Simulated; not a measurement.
Species: neutral plutonium. Configuration: [Hg] 5f6 6p5 7s2 7p1 (not the ground configuration). Method: non-relativistic Kohn-Sham, r2SCAN, spin-polarised, spherical densities, point nucleus; open shells are filled with parallel spins first (spin-orbit coupling, left out, can overturn this in heavy ions); meta-GGA in the generalised Kohn-Sham scheme; relativity is left out, which matters for an element this heavy; computed with a radial shooting solver on a logarithmic mesh with Libxc functionals.

Unscreened Slater integrals over Kohn-Sham orbitals (hartree). They are taken over the spin-up orbitals.

F0(7p,7p): 0.17091
F2(7p,7p): 0.094934
F0(7p,7s): 0.18483
G1(7p,7s): 0.12218
F0(7p,5f): 0.21958
F2(7p,5f): 0.029983
G2(7p,5f): 0.0069089
G4(7p,5f): 0.0062106
F0(7p,6p): 0.21442
F2(7p,6p): 0.046940
G0(7p,6p): 0.0073639
G2(7p,6p): 0.010161
F0(7s,7s): 0.20473
F0(7s,5f): 0.26127
G3(7s,5f): 0.0097706
F0(7s,6p): 0.25338
G1(7s,6p): 0.015330
F0(5f,5f): 0.75232
F2(5f,5f): 0.37520
F4(5f,5f): 0.24494
F6(5f,5f): 0.17975
F0(5f,6p): 0.57008
F2(5f,6p): 0.24236
G2(5f,6p): 0.14491
G4(5f,6p): 0.10955
F0(6p,6p): 0.49668
F2(6p,6p): 0.27293

Derived for the open shells (J is the average intra-shell exchange parameter used in DFT+U). 5f: F4/F2 = 0.653, F6/F2 = 0.479, J = (286 F2 + 195 F4 + 250 F6)/6435 = 0.03108 hartree. 6p: J = F2/5 = 0.05459 hartree. 7p: J = F2/5 = 0.01899 hartree.

The run behind this took 0.38 s of wall time on one thread (processor not recorded).
